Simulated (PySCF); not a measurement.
PySCF input (MN15/def2-TZVPD):

```python
from pyscf import gto, scf, dft

mol = gto.M(
    atom='''
    Ge   -0.00000000   -0.00000000   -1.54512964
    Te    0.00000000    0.00000000    0.95084901
    ''',
    basis='def2-tzvpd',
    ecp='def2-tzvp',
    charge=-1,
    spin=1,
    symmetry='C2v',
    verbose=4,
)

mf = dft.UKS(mol, xc='mn15').density_fit(auxbasis='def2-universal-jkfit')
mf.grids.level = 4
mf.conv_tol = 1e-9
mf.max_cycle = 100
mf.max_memory = 1500
mf.kernel()
if not mf.converged:
    mf = mf.newton()
    mf.kernel(mf.make_rdm1())
mf.analyze()
```

Output:

```
ECP def2-tzvp not found for  Ge
PySCF version 2.14.0

[INPUT] verbose = 4
[INPUT] num. atoms = 2
[INPUT] num. electrons = 57
[INPUT] charge = -1
[INPUT] spin (= nelec alpha-beta = 2S) = 1
[INPUT] symmetry C2v subgroup None
[INPUT] Mole.unit = angstrom
[INPUT] Symbol           X                Y                Z      unit          X                Y                Z       unit  Magmom
[INPUT]  1 Ge     0.000000000000   0.000000000000  -1.545129640000 AA    0.000000000000   0.000000000000  -2.919871846548 Bohr   0.0
[INPUT]  2 Te     0.000000000000   0.000000000000   0.950849010000 AA    0.000000000000   0.000000000000   1.796844214714 Bohr   0.0

nuclear repulsion = 162.825149961343
point group symmetry = Coov, use subgroup C2v
symmetry origin: [0.00000000e+00 0.00000000e+00 8.99869555e-10]
symmetry axis x: [1. 0. 0.]
symmetry axis y: [0. 1. 0.]
symmetry axis z: [0. 0. 1.]
num. orbitals of irrep A1 = 49
num. orbitals of irrep A2 = 12
num. orbitals of irrep B1 = 26
num. orbitals of irrep B2 = 26
number of shells = 37
number of NR pGTOs = 207
number of NR cGTOs = 113
basis = def2-tzvpd
ecp = def2-tzvp

******** <class 'pyscf.df.df_jk.DFSymAdaptedUKS'> ********
method = DFSymAdaptedUKS
initial guess = minao
damping factor = 0
level_shift factor = 0
DIIS = <class 'pyscf.scf.diis.CDIIS'>
diis_start_cycle = 1
diis_space = 8
diis_damp = 0
SCF conv_tol = 1e-09
SCF conv_tol_grad = None
SCF max_cycles = 100
direct_scf = False
number electrons alpha = 29  beta = 28
XC library pyscf.dft.libxc version 7.1.2
    S. Lehtola, C. Steigemann, M. J. T. Oliveira, and M. A. L. Marques,  SoftwareX 7, 1–5 (2018)
XC functionals = mn15
    H. S. Yu, X. He, S. L. Li, and D. G. Truhlar,  Chem. Sci. 7, 5032–5051 (2016)
    H. S. Yu, X. He, S. L. Li, and D. G. Truhlar,  Chem. Sci. 7, 5032–5051 (2016)
radial grids:
    Treutler-Ahlrichs [JCP 102, 346 (1995); DOI:10.1063/1.469408] (M4) radial grids

becke partition: Becke, JCP 88, 2547 (1988); DOI:10.1063/1.454033
pruning grids: <function nwchem_prune>
grids dens level: 4
symmetrized grids: C2v
atomic radii adjust function: <function treutler_atomic_radii_adjust>
small_rho_cutoff = 0
Freeze 0 electrons in irreps []
    57 free electrons in irreps A1 A2 B1 B2
[...]
beta  HOMO (B1) = -0.0641448545180907  LUMO (B2) = 0.101154814021726
  HOMO = 0.00413471176515  LUMO = 0.0921666653165  gap/eV = 2.39547
Extra cycle  E= -2344.77917907208  delta_E= 3.5e-11  |g|= 9.83e-06  |ddm|= 2.53e-05
converged SCF energy = -2344.77917907208  <S^2> = 0.75937678  2S+1 = 2.0093549
**** SCF Summaries ****
Total Energy =                       -2344.779179072083025
Nuclear Repulsion Energy =             162.825149961342845
One-electron Energy =                -3696.197862467196046
Two-electron Energy =                 1188.593533433770062
Two-electron Coulomb Energy =         1288.056545054454773
DFT Exchange-Correlation Energy =      -99.463011620684782
HOMO-LUMO gap [eV] =                     2.395471470180515
Wave-function symmetry = B1
alpha occupancy for each irrep:     A1   A2   B1   B2
                                    14    2    7    6
beta  occupancy for each irrep:     A1   A2   B1   B2
                                    14    2    6    6
**** MO energy ****
alpha MO #1 (A1 #1), energy= -396.019873107912 occ= 1
alpha MO #2 (A1 #2), energy= -48.5488958375 occ= 1
alpha MO #3 (B2 #1), energy= -43.8143094341203 occ= 1
alpha MO #4 (A1 #3), energy= -43.8112158586782 occ= 1
alpha MO #5 (B1 #1), energy= -43.8110676256712 occ= 1
alpha MO #6 (A1 #4), energy= -5.81264707339976 occ= 1
alpha MO #7 (A1 #5), energy= -5.75095354685477 occ= 1
alpha MO #8 (B2 #2), energy= -4.15160145456816 occ= 1
alpha MO #9 (B1 #2), energy= -4.1439680236301 occ= 1
alpha MO #10 (A1 #6), energy= -4.14379677873624 occ= 1
alpha MO #11 (B2 #3), energy= -4.05086102860263 occ= 1
alpha MO #12 (A1 #7), energy= -4.05010342384476 occ= 1
alpha MO #13 (B1 #3), energy= -4.04562827667303 occ= 1
alpha MO #14 (A1 #8), energy= -1.4063705713784 occ= 1
alpha MO #15 (B2 #4), energy= -1.4057182186608 occ= 1
alpha MO #16 (A2 #1), energy= -1.40209715152206 occ= 1
alpha MO #17 (B1 #4), energy= -1.40169962050835 occ= 1
alpha MO #18 (A1 #9), energy= -1.40100472617356 occ= 1
alpha MO #19 (A1 #10), energy= -1.09916239053356 occ= 1
alpha MO #20 (B2 #5), energy= -1.0970342885548 occ= 1
alpha MO #21 (A2 #2), energy= -1.09690730326488 occ= 1
alpha MO #22 (A1 #11), energy= -1.09146665690806 occ= 1
alpha MO #23 (B1 #5), energy= -1.0909021358021 occ= 1
alpha MO #24 (A1 #12), energy= -0.458157119211521 occ= 1
alpha MO #25 (A1 #13), energy= -0.291539807146506 occ= 1
alpha MO #26 (A1 #14), energy= -0.0910320461824483 occ= 1
alpha MO #27 (B1 #6), energy= -0.086469439502423 occ= 1
alpha MO #28 (B2 #6), energy= -0.0772594423829673 occ= 1
alpha MO #29 (B1 #7), energy= 0.0041347117651469 occ= 1
alpha MO #30 (B2 #7), energy= 0.0921666653164976 occ= 0
alpha MO #31 (A1 #15), energy= 0.142253565792697 occ= 0
alpha MO #32 (B2 #8), energy= 0.169914966867921 occ= 0
alpha MO #33 (B1 #8), energy= 0.170180837806519 occ= 0
alpha MO #34 (A1 #16), energy= 0.177179302909281 occ= 0
alpha MO #35 (A1 #17), energy= 0.186777841230959 occ= 0
alpha MO #36 (A2 #3), energy= 0.233656852675626 occ= 0
alpha MO #37 (A1 #18), energy= 0.235126856800166 occ= 0
alpha MO #38 (A1 #19), energy= 0.251742670210039 occ= 0
alpha MO #39 (B1 #9), energy= 0.259165308740536 occ= 0
alpha MO #40 (B2 #9), energy= 0.273465987421786 occ= 0
alpha MO #41 (A1 #20), energy= 0.282967100430042 occ= 0
alpha MO #42 (B1 #10), energy= 0.283180257287393 occ= 0
alpha MO #43 (B2 #10), energy= 0.289698438293993 occ= 0
alpha MO #44 (A2 #4), energy= 0.293208786380132 occ= 0
alpha MO #45 (A1 #21), energy= 0.29747144185722 occ= 0
alpha MO #46 (A1 #22), energy= 0.342669893125566 occ= 0
alpha MO #47 (B2 #11), energy= 0.399505057221972 occ= 0
alpha MO #48 (B1 #11), energy= 0.4018358479508 occ= 0
alpha MO #49 (A1 #23), energy= 0.446846809821331 occ= 0
alpha MO #50 (B1 #12), energy= 0.497761301782184 occ= 0
alpha MO #51 (A2 #5), energy= 0.503770796560245 occ= 0
alpha MO #52 (B2 #12), energy= 0.503984614827715 occ= 0
alpha MO #53 (A1 #24), energy= 0.505153197036949 occ= 0
alpha MO #54 (A1 #25), energy= 0.535081888566738 occ= 0
alpha MO #55 (A2 #6), energy= 0.582279113818942 occ= 0
alpha MO #56 (A1 #26), energy= 0.58285192371011 occ= 0
alpha MO #57 (B1 #13), energy= 0.601321414939079 occ= 0
alpha MO #58 (B2 #13), energy= 0.611493157550953 occ= 0
alpha MO #59 (A1 #27), energy= 0.623065748830965 occ= 0
alpha MO #60 (B1 #14), energy= 0.64306371658715 occ= 0
alpha MO #61 (B2 #14), energy= 0.656101496055854 occ= 0
alpha MO #62 (A1 #28), energy= 0.695617636839552 occ= 0
alpha MO #63 (A1 #29), energy= 0.734412581991516 occ= 0
alpha MO #64 (A1 #30), energy= 0.914113838423811 occ= 0
alpha MO #65 (B1 #15), energy= 0.997207571286101 occ= 0
alpha MO #66 (A2 #7), energy= 0.997570114717685 occ= 0
alpha MO #67 (A1 #31), energy= 0.998283527254459 occ= 0
alpha MO #68 (B2 #15), energy= 1.0012100728297 occ= 0
alpha MO #69 (B1 #16), energy= 1.0255091889604 occ= 0
alpha MO #70 (B2 #16), energy= 1.02552095664828 occ= 0
alpha MO #71 (A1 #32), energy= 1.04297031919907 occ= 0
alpha MO #72 (A2 #8), energy= 1.19077128751308 occ= 0
alpha MO #73 (B1 #17), energy= 1.19313751568722 occ= 0
alpha MO #74 (A1 #33), energy= 1.19394278920195 occ= 0
alpha MO #75 (B2 #17), energy= 1.1941783885724 occ= 0
alpha MO #76 (B1 #18), energy= 1.21612439891477 occ= 0
alpha MO #77 (B2 #18), energy= 1.23793596883879 occ= 0
alpha MO #78 (B1 #19), energy= 1.25612091976249 occ= 0
alpha MO #79 (B2 #19), energy= 1.25889248764217 occ= 0
alpha MO #80 (A2 #9), energy= 1.26311406293328 occ= 0
alpha MO #81 (A1 #34), energy= 1.26479994473093 occ= 0
alpha MO #82 (A1 #35), energy= 1.28905330425276 occ= 0
alpha MO #83 (A1 #36), energy= 1.46277419682109 occ= 0
alpha MO #84 (B1 #20), energy= 1.49361596964356 occ= 0
alpha MO #85 (B2 #20), energy= 1.51298203336854 occ= 0
alpha MO #86 (A1 #37), energy= 1.56874937188408 occ= 0
alpha MO #87 (A2 #10), energy= 1.63744199833247 occ= 0
alpha MO #88 (A1 #38), energy= 1.63782519661671 occ= 0
alpha MO #89 (B1 #21), energy= 1.6473256778219 occ= 0
alpha MO #90 (B2 #21), energy= 1.64822328782574 occ= 0
alpha MO #91 (A1 #39), energy= 1.81801674993919 occ= 0
alpha MO #92 (A1 #40), energy= 2.81183565081692 occ= 0
alpha MO #93 (A2 #11), energy= 2.81725374686998 occ= 0
alpha MO #94 (B1 #22), energy= 2.81802189304825 occ= 0
alpha MO #95 (B2 #22), energy= 2.84829508422322 occ= 0
alpha MO #96 (A1 #41), energy= 2.92477223602772 occ= 0
alpha MO #97 (B1 #23), energy= 3.01348620900423 occ= 0
alpha MO #98 (B2 #23), energy= 3.01349031891449 occ= 0
alpha MO #99 (A2 #12), energy= 3.02659297385626 occ= 0
alpha MO #100 (A1 #42), energy= 3.02665132879175 occ= 0
alpha MO #101 (B1 #24), energy= 3.12404863136782 occ= 0
alpha MO #102 (B2 #24), energy= 3.12473642486825 occ= 0
[...]
```
